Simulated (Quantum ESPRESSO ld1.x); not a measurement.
Q: This ld1.x (Quantum ESPRESSO 7.5) run is given with its output. Can the result be used, and if not, why?

```
 &input
    atom='Pb',
    iswitch=1,
    rel=1,
    dft='BLYP',
    config='[Hg] 6p1 5f1',
    verbosity='high',
    prefix='ld1',
    max_out_wfc=37,
    file_charge='ld1.rho',
 /
```

```
     Program LD1 v.7.5 starts

     Message from routine scf:
     warning: at least one error in KS equations
     --------------------------- All-electron run ----------------------------

     scalar relativistic calculation

     atomic number is 82.00
     dft =BLYP   lsd =0 sic =0 latt =0  beta=0.20 tr2=1.0E-14
     Exchange-correlation= BLYP
                           (   1   3   1   3   0   0   0)
     mesh =2127 r(mesh) =  99.61181 a.u. xmin = -8.00 dx = 0.00800
     1 Ry =  13.60569312 eV, c = 137.03599908

     n l     nl                  e(Ry)          e(Ha)          e(eV)
     1 0     1S 1( 2.00)   -6479.232900917   -3239.616450458 -88154.4545223
     2 0     2S 1( 2.00)   -1159.335875216    -579.667937608 -15773.5681447
     2 1     2P 1( 6.00)    -994.346594785    -497.173297392 -13528.7746265
     3 0     3S 1( 2.00)    -278.706535645    -139.353267822  -3791.9955954
     3 1     3P 1( 6.00)    -231.414078649    -115.707039324  -3148.5489384
     4 0     4S 1( 2.00)     -63.509848037     -31.754924018   -864.0955027
     4 1     4P 1( 6.00)     -48.015738348     -24.007869174   -653.2874010
     3 2     3D 1(10.00)    -183.226855192     -91.613427596  -2492.9283636
     5 0     5S 1( 2.00)     -11.152065226      -5.576032613   -151.7315772
     5 1     5P 1( 6.00)      -6.859661763      -3.429830881    -93.3304529
     4 2     4D 1(10.00)     -30.099587597     -15.049793798   -409.5257520
     6 0     6S 1( 2.00)      -1.409192492      -0.704596246    -19.1730406
     5 2     5D 1(10.00)      -2.104158013      -1.052079006    -28.6285282
     4 3     4F 1(14.00)     -10.317983888      -5.158991944   -140.3833224
     6 1     6P 1( 1.00)      -0.724518047      -0.362259023     -9.8575702
     5 3     5F 1( 1.00)       0.000000000       0.000000000      0.0000000

     final scf error:  7.1E-15 reached in  32 iterations

     Etot =  -41765.479064 Ry,  -20882.739532 Ha, -568248.291278 eV

     Ekin =   47225.920027 Ry,   23612.960014 Ha,  642541.375343 eV
     Encl = -104249.396332 Ry,  -52124.698166 Ha,-1418385.294757 eV
     Eh   =   16032.464287 Ry,    8016.232144 Ha,  218132.789094 eV
     Exc  =    -774.467046 Ry,    -387.233523 Ha,  -10537.160958 eV
```

A: No. The residual met the threshold, but the solution is spurious: no bound state was found for the occupied 5f in the last potential (the eigenvalue is printed as zero or positive), so the printed total energy is not to be used.

The calculation behind this lasted 0.81 s of wall time on one thread (processor not recorded).
